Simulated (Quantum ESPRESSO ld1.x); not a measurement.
All-electron atom: Cm+ in [Hg] 5f7 6p5.75 7s2 6d0.25 (fractional occupations, a model configuration). All-electron calculation, Dirac Kohn-Sham, relativistic LDA (MacDonald-Vosko exchange, VWN5 correlation), spin-unpolarised, spherical densities, point nucleus; open shells are shared between the two j in proportion to 2j + 1. Program: ld1.x of Quantum ESPRESSO 7.5.

Radial electron density D(r) = 4 pi r^2 rho(r):

```
   r/bohr * D(r) (the largest magnitude, 186, reaches the edge; | marks zero)
0.0006234 |    *
0.0007433 |     *
0.0008935 |      *
 0.001065 |        *
  0.00127 |          *
 0.001515 |             *
 0.001807 |                *
 0.002171 |                    *
 0.002589 |                        *
 0.003088 |                            *
 0.003682 |                                *
  0.00439 |                                    *
 0.005235 |                                        *
 0.006293 |                                          *
 0.007504 |                                            *
 0.008948 |                                            *
  0.01067 |                                          *
  0.01272 |                                        *
  0.01529 |                                      *
  0.01824 |                                      *
  0.02175 |                                        *
  0.02593 |                                             *
  0.03092 |                                                  *
  0.03717 |                                                      *
  0.04432 |                                                     *
  0.05285 |                                                 *
  0.06302 |                                             *
  0.07514 |                                            *
  0.09032 |                                                 *
   0.1077 |                                                     *
   0.1284 |                                                  *
   0.1531 |                                         *
   0.1826 |                                  *
   0.2178 |                                   *
   0.2618 |                                       *
   0.3121 |                                    *
   0.3722 |                          *
   0.4438 |                 *
   0.5292 |             *
   0.6361 |            *
   0.7585 |          *
   0.9045 |       *
    1.079 |     *
    1.286 |   *
    1.546 |  *
    1.843 | *
    2.198 |*
    2.621 |*
    3.126 *
    3.757 *
     4.48 *
    5.342 *
     6.37 *
    7.596 *
    9.058 *
```

D(r) has 4 maxima, at r = 0.00813, 0.0396, 0.111, 0.272 bohr, and minima at 0.0170, 0.0699, 0.196 bohr, inside which lie 2.08, 10.86, 30.29 electrons.

Time and hardware: the calculation behind this needed 1.2 s (wall time) on one thread (processor not recorded).
